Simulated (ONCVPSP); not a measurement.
# Pseudopotential generation for Nd (Z = 60): ONCV, PBE, scalar-relativistic.

| Item | Value |
| --- | --- |
| Element | neodymium (Nd) |
| Generator | ONCVPSP 4.0.1 |
| Type | optimised norm-conserving Vanderbilt (ONCV) |
| Functional | PBE |
| Relativity | scalar-relativistic |
| Frozen core | [Kr] 4d10 |
| Valence charge | 14 |
| Reference configuration | 4f3.5 5s2 5p6 5d0.5 6s2 |
| Partial waves | 5s+6s: rc 2.60 bohr, ncon 4, nbas 8, qcut 5.1 1/bohr, 2 projectors; 5p: rc 2.10 bohr, ncon 5, nbas 9, qcut 6.3 1/bohr, 2 projectors, debl 1.9 Ha; 5d: rc 3.10 bohr, ncon 3, nbas 8, qcut 5.1 1/bohr, 1 projector; 4f: rc 0.80 bohr, ncon 4, nbas 9, qcut 15.8 1/bohr, 2 projectors, debl 2.3 Ha |
| Local potential | polynomial inside 0.80 bohr (lpopt 2, dvloc0 0 Ha) |
| Core correction | polynomial model core, fcfact 0.4 |

All-electron outer shells of the reference configuration (PBE, scalar-relativistic, ld1.x):

```csv
shell,level (eV),outermost node (bohr),outermost maximum (bohr)
4d,-119.71,0.29,0.62
5s,-42.04,0.72,1.31
5p,-23.36,0.77,1.48
4f,-4.16,–,0.66
6s,-3.70,1.76,3.69
5d,-2.41,0.88,2.16
```

Q: Estimate the cutoffs (Ha) at which the residual kinetic energy of the hardest occupied pseudo-wave falls to 1 and 0.1 mHa per electron.

A: 327 Ha and 546 Ha.

Q: Does the potential have ghost states?

A: Ghosts flagged at negative energy: s at -134.2 eV; GHOST(+) flagged for p at 59.8 eV. A true bound ghost makes a file unfit for plane-wave use.

Q: Which valence shell sets the plane-wave cutoff?

A: 4f: 327 Ha for 1 mHa per electron, against 15 Ha for 5p.

Tests left out (the all-electron energies of this program are off by 10 to 40 meV for near-neutral 4f atoms).

Time and hardware: the ONCVPSP run behind this took 7.1 s of wall time on one thread (processor not recorded).
